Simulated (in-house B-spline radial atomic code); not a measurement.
# Ionising Fm2+ with different functionals

Computed with an all-electron radial atomic-structure program (B-spline basis): four-component Dirac-Coulomb Hamiltonian, Fermi nucleus of rms radius 5.88517 fm, spin-restricted, spherical fractional occupations for the functionals. The ionisation energy is the difference of two self-consistent energies, [Rn] 5f12 → [Rn] 5f11, without Breit or QED terms; ε is the level of the shell that loses the electron (mean over j). The electron is taken from both j subshells in proportion to 2j + 1, so the result is a j average, not the step between ground levels.

Hybrids are left out here: with spherical fractional occupations of an open shell their exact exchange keeps a self-interaction that integer-occupation calculations don't have.

| method | rung | ΔSCF (eV) | -ε(5f) (eV) |
| --- | --- | --- | --- |
| LDA VWN5 | LDA | 27.12 | 19.75 |
| relativistic LDA | LDA | 27.28 | 19.89 |
| LDA PW92 | LDA | 27.12 | 19.74 |
| LDA exchange-only | LDA | 25.45 | 18.15 |
| PBE | GGA | 26.84 | 19.47 |
| PBEsol | GGA | 26.87 | 19.49 |
| BLYP | GGA | 26.66 | 19.32 |
| RPBE | GGA | 26.78 | 19.40 |
| PW91 | GGA | 26.92 | 19.55 |
| BP86 | GGA | 26.93 | 19.55 |
| AM05 | GGA | 26.87 | 19.49 |
| OLYP | GGA | 27.08 | 19.64 |

Q: How do they compare with the NIST value?

A: NIST lists 23.2 eV ± 0.4 (semi-empirical, ground level to ground level). Errors run from +2.25 to +4.08 eV. The correlated functionals all miss on the same side by more than they spread, so the cause is common to them (Breit-QED terms, spin polarisation, the choice among j levels, multiplet and fine-structure energies, or a listed next ion that isn't the cheapest removal here) and closeness doesn't rank the functionals.

Time and hardware: 12 timed runs behind this needed 2.9 to 3.4 s of wall time each (median 3 s), on one thread (processor not recorded).
